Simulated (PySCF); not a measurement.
One molecule, one basis, several functionals.

C₆H₆BrN.
InChI=1S/C6H6BrN/c7-5-3-1-2-4-6(5)8/h1-4H,8H2

Torsions of this conformer, `[NH2:1][c:2]1[cH:3][cH:4][cH:5][cH:6][c:7]1[Br:8]`: H–N1–C2–C3 165°, H–N1–C2–C3 20°.

PySCF, pcSseg-1 basis, density fitting, gas phase, PBE0-D3(BJ)/def2-SVP geometry. One functional is left out:

```json
{"functional": "B97-D", "exact exchange (%)": "0", "HOMO energy (eV)": "-5.00", "LUMO energy (eV)": "-1.12"}
{"functional": "PBE", "exact exchange (%)": "0", "HOMO energy (eV)": "-5.04", "LUMO energy (eV)": "-1.21"}
{"functional": "PBE0", "exact exchange (%)": "25", "HOMO energy (eV)": "-6.09", "LUMO energy (eV)": "-0.38"}
{"functional": "BHandHLYP", "exact exchange (%)": "50", "HOMO energy (eV)": "-6.93", "LUMO energy (eV)": "0.65"}
```

Problem. Predict the row of B97-2 (21 % exact exchange) by straight lines through the other rows, and check it.

Solution. 
| property | line | computed | computed − line | PBE0 (25 %), for comparison |
| --- | --- | --- | --- | --- |
| HOMO energy (eV) | -5.85 | -5.86 | -0.01 | -6.09 |
| LUMO energy (eV) | -0.43 | -0.41 | +0.02 | -0.38 |

Wall time of the runs with 14 atoms in the input: BHandHLYP/pcSseg-1 NMR shielding, 21 s; B97-2/pcSseg-1 NMR shielding, 22 s; PBE0/pcSseg-1 NMR shielding, 23 s; PBE/pcSseg-1 NMR shielding, 30 s; B97-D/pcSseg-1 NMR shielding, 32 s. They ran on one thread (processor not recorded). Each time covers all that its run computed.
